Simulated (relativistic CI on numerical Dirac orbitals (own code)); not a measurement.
# Energy levels of Rg LVIII

These numbers are calculated, not measured: Dirac-Coulomb-Breit CI, separate exchange-only KLI orbitals for each configuration, a model potential for QED, unscaled Slater integrals (own radial code, finite nucleus).

Configurations in the expansion (outside the closed core [Ar] 3d10 4d10): 4s²4p⁶4f⁸, 4s²4p⁶4f⁷5s, 4s²4p⁵4f⁹, 4s4p⁶4f⁹, 4p⁶4f⁹5s. Levels of other configurations are missing.

The lowest level is 4s²4p⁶4f⁸ ⁵G6, with 28 % of that term; Hund's rules for 4s²4p⁶4f⁸ give ⁷F with J = 6, of which the calculation keeps J, while another term leads.

```
No.  Configuration  Term   J   E (eV)   %  Next component (%)
  1      4s²4p⁶4f⁸    ⁵G   6   0.0000  28               27 ³H
  2      4s²4p⁶4f⁸    ³F   4   2.0058  27               18 ⁵D
  3      4s²4p⁶4f⁸    ³P   2   9.3476  24               21 ³D
  4      4s²4p⁶4f⁸    ³P   0  20.7659  49               26 ⁵D
  5      4s²4p⁶4f⁸    ⁷F   5  32.7141  30               30 ⁵G
  6      4s²4p⁶4f⁸    ⁷F   6  33.0845  32               20 ³K
  7      4s²4p⁶4f⁸    ⁵D   3  35.0039  22               21 ⁷F
  8      4s²4p⁶4f⁸    ⁵D   4  37.7244  30               25 ³H
  9      4s²4p⁶4f⁸    ³M  10  38.0962  41               26 ⁵L
 10      4s²4p⁶4f⁸    ³I   7  39.2523  29               23 ³K
 11      4s²4p⁶4f⁸    ⁵D   1  39.5728  38               21 ⁷F
 12      4s²4p⁶4f⁸    ³K   8  41.7160  36               18 ⁵I
 13      4s²4p⁶4f⁸    ³G   5  42.5258  25               17 ³H
 14      4s²4p⁶4f⁸    ³L   9  42.9513  33               23 ⁵K
 15      4s²4p⁶4f⁸    ³H   6  44.3123  32               21 ³I
 16      4s²4p⁶4f⁸    ³H   5  44.5573  26               22 ³G
 17      4s²4p⁶4f⁸    ³F   3  44.7678  21               19 ³G
 18      4s²4p⁶4f⁸    ³I   7  46.3320  31               20 ³K
 19      4s²4p⁶4f⁸    ³F   2  46.7097  38               20 ⁵G
 20      4s²4p⁶4f⁸    ³P   2  49.8257  28               19 ⁵P
 21      4s²4p⁶4f⁸    ⁵D   3  50.8100  25               20 ³F
 22      4s²4p⁶4f⁸    ³F   4  51.1007  21               17 ³H
 23      4s²4p⁶4f⁸    ³H   6  51.3734  27               21 ⁵H
 24      4s²4p⁶4f⁸    ³H   4  51.9834  22               20 ¹G
 25      4s²4p⁶4f⁸    ³K   8  52.0243  35               20 ³L
 26      4s²4p⁶4f⁸    ³F   2  53.0136  31               13 ³P
 27      4s²4p⁶4f⁸    ³P   0  54.5882  46               29 ⁵D
 28      4s²4p⁶4f⁸    ³H   5  54.9490  22               19 ³I
 29      4s²4p⁶4f⁸    ³I   7  56.8172  33               21 ³K
 30      4s²4p⁶4f⁸    ³D   1  57.2560  31               29 ³P
```

Energies count from the lowest computed level.

The mean weight of the leading LS term, summed over parents, in these 30 levels is 30 %, and that of the leading jj configuration (from the same eigenvectors) 94 %, so jj coupling describes them better and the LS labels are nominal.

At this charge energies of transitions that change n are usually good to better than 1 %, and those within a shell (Δn = 0) to a few per cent.

LS names give the leading component of a level, which can be under half, so a name can repeat, a term be missing and a line seem to break the LS rules.

The calculation behind this took 1.5 s of wall time on one thread (processor not recorded).
